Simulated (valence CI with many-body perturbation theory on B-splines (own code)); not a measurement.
**Energy levels of Ra LVI**

Method: valence CI with perturbative core correlation (CI+MBPT): five valence electrons over a frozen Dirac-Fock core [Ar] 3d10, radial functions for each j: 9 s, 9 p, 8 d, 6 f, 3 g, 1 h, with the one-electron correlation potential Σ1, the two-electron term Σ2, the three-electron term Σ3, Breit, model QED; selected CI, second order for the rest, scaled by the run's own slope (own B-spline code, finite nucleus).

The last digits are not significant, and no measured levels were compared; by estimate large intervals hold to a few tenths of a per cent, small ones and those within an open d or f shell to about a per cent. Among the levels kept, up to 620 cm⁻¹ of a level comes from second order outside the variational space, and about a tenth of that is noise between levels of different J, which matters for small intervals.

Levels 1 to 34 of 34, with energies above the lowest level, (4s^2 4p1/2^2 4p3/2) J=3/2. "Leading %" is the weight of the configuration and term that name the level; weights of strongly mixed levels are sums over their largest components and can fall short, so below about 35 % the name and the second component can differ from the true leading terms, or belong to a minority configuration. In the jj column 3d3/2^4 stands for four electrons in 3d with j = 3/2. Lifetimes count E1, E2, E3, M1 and M2 decay at the calculated energies, and are blank where another channel may lead or the interval is too uncertain; long ones can be off by a factor of two.

```csv
No.,Configuration,Term,J,E (eV),Leading %,Lifetime,g,Leading jj
1,4s2 4p3,2P°,3/2,0.00,48,,1.343,4s^2 4p1/2^2 4p3/2 (100 %)
2,4s2 4p2 4d,2D,3/2,205.07,41,27.5 ps,0.784,4s^2 4p1/2^2 4d3/2 (99 %)
3,4s2 4p3,4S°,3/2,234.69,55,8.08 ns,1.459,4s^2 4p1/2 4p3/2^2 (99 %)
4,4s2 4p3,2D°,5/2,241.56,99,30.7 ns,1.192,4s^2 4p1/2 4p3/2^2 (99 %)
5,4s2 4p3,2P°,1/2,250.43,99,13.0 ns,0.655,4s^2 4p1/2 4p3/2^2 (99 %)
6,4s2 4p2 4d,2D,5/2,264.60,33,1.90 ps,1.200,4s^2 4p1/2^2 4d5/2 (98 %)
7,4s 4p4,4P,5/2,371.68,68,1.95 ps,1.465,4s 4p1/2^2 4p3/2^2 (96 %)
8,4s 4p4,2S,1/2,391.22,60,895 fs,2.052,4s 4p1/2^2 4p3/2^2 (94 %)
9,4s 4p4,2P,3/2,393.20,44,475 fs,1.176,4s 4p1/2^2 4p3/2^2 (90 %)
10,4s2 4p2 4d,4F,5/2,438.45,46,42.1 ps,0.959,4s^2 4p1/2 4p3/2 4d3/2 (99 %)
11,4s2 4p2 4d,4F,3/2,439.45,39,4.13 ps,0.900,4s^2 4p1/2 4p3/2 4d3/2 (98 %)
12,4s2 4p2 4d,4D,1/2,439.53,80,40.4 ps,0.191,4s^2 4p1/2 4p3/2 4d3/2 (99 %)
13,4s2 4p2 4d,2G,7/2,445.63,53,269 ps,1.025,4s^2 4p1/2 4p3/2 4d3/2 (98 %)
14,4s2 4p2 4d,2D,5/2,464.51,37,204 fs,1.161,4s^2 4p1/2 4p3/2 4d3/2 (95 %)
15,4s2 4p2 4d,2D,3/2,466.98,35,150 fs,1.194,4s^2 4p1/2 4p3/2 4d3/2 (91 %)
16,4s2 4p2 4d,2P,1/2,468.10,38,185 fs,1.696,4s^2 4p1/2 4p3/2 4d3/2 (95 %)
17,4s2 4p3,2P°,3/2,486.38,51,2.50 ns,1.312,4s^2 4p3/2^3 (99 %)
18,4s2 4p2 4d,4D,7/2,488.72,48,605 ps,1.308,4s^2 4p1/2 4p3/2 4d5/2 (99 %)
19,4s2 4p2 4f,2F°,5/2,490.48,40,2.31 ps,0.847,4s^2 4p1/2^2 4f5/2 (98 %)
20,4s2 4p2 4d,2G,9/2,496.59,63,187 ns,1.185,4s^2 4p1/2 4p3/2 4d5/2 (99 %)
21,4s2 4p2 4d,2P,3/2,496.95,46,2.63 ps,1.345,4s^2 4p1/2 4p3/2 4d5/2 (97 %)
22,4s2 4p2 4d,2F,5/2,499.53,36,2.67 ps,1.120,4s^2 4p1/2 4p3/2 4d5/2 (97 %)
23,4s2 4p2 4f,2F°,7/2,508.34,35,3.37 ps,1.139,4s^2 4p1/2^2 4f7/2 (98 %)
24,4s2 4p2 4d,2D,5/2,512.97,38,669 fs,1.279,4s^2 4p1/2 4p3/2 4d5/2 (95 %)
25,4s2 4p2 4d,2F,7/2,514.25,62,936 fs,1.128,4s^2 4p1/2 4p3/2 4d5/2 (97 %)
26,4s2 4p2 4d,2D,3/2,517.58,61,1.37 ps,0.933,4s^2 4p1/2 4p3/2 4d5/2 (98 %)
27,4s2 4p2 4d,2P,1/2,519.50,56,1.07 ps,1.213,4s^2 4p1/2 4p3/2 4d5/2 (97 %)
28,4s 4p3 4d,4D°,5/2,573.59,29,13.0 ps,1.260,4s 4p1/2^2 4p3/2 4d3/2 (96 %)
29,4s 4p3 4d,4D°,3/2,574.43,28,6.43 ps,1.275,4s 4p1/2^2 4p3/2 4d3/2 (97 %)
30,4s 4p3 4d,4P°,1/2,574.73,47,15.4 ps,2.370,4s 4p1/2^2 4p3/2 4d3/2 (97 %)
31,4s 4p3 4d,4F°,7/2,580.45,23,12.4 ps,1.249,4s 4p1/2^2 4p3/2 4d3/2 (93 %)
32,4s 4p3 4d,2D°,3/2,592.06,31,872 fs,1.002,4s 4p1/2^2 4p3/2 4d3/2 (89 %)
33,4s 4p3 4d,4D°,1/2,600.30,46,521 fs,0.546,4s 4p1/2^2 4p3/2 4d3/2 (95 %)
34,4s 4p3 4d,2F°,5/2,600.32,34,408 fs,0.921,4s 4p1/2^2 4p3/2 4d3/2 (94 %)
```

The ionisation energy to 4s2 4p2 3P_0 of the next ion comes out as 3369.6 eV (NIST: 3368 ± 5 eV (theoretical)). All 34 levels together are meant to be complete up to 603.67 eV.

The calculation behind this took 2.2 min (wall time) on one thread of Arm Neoverse N1. The host was shared, so the time is rough.
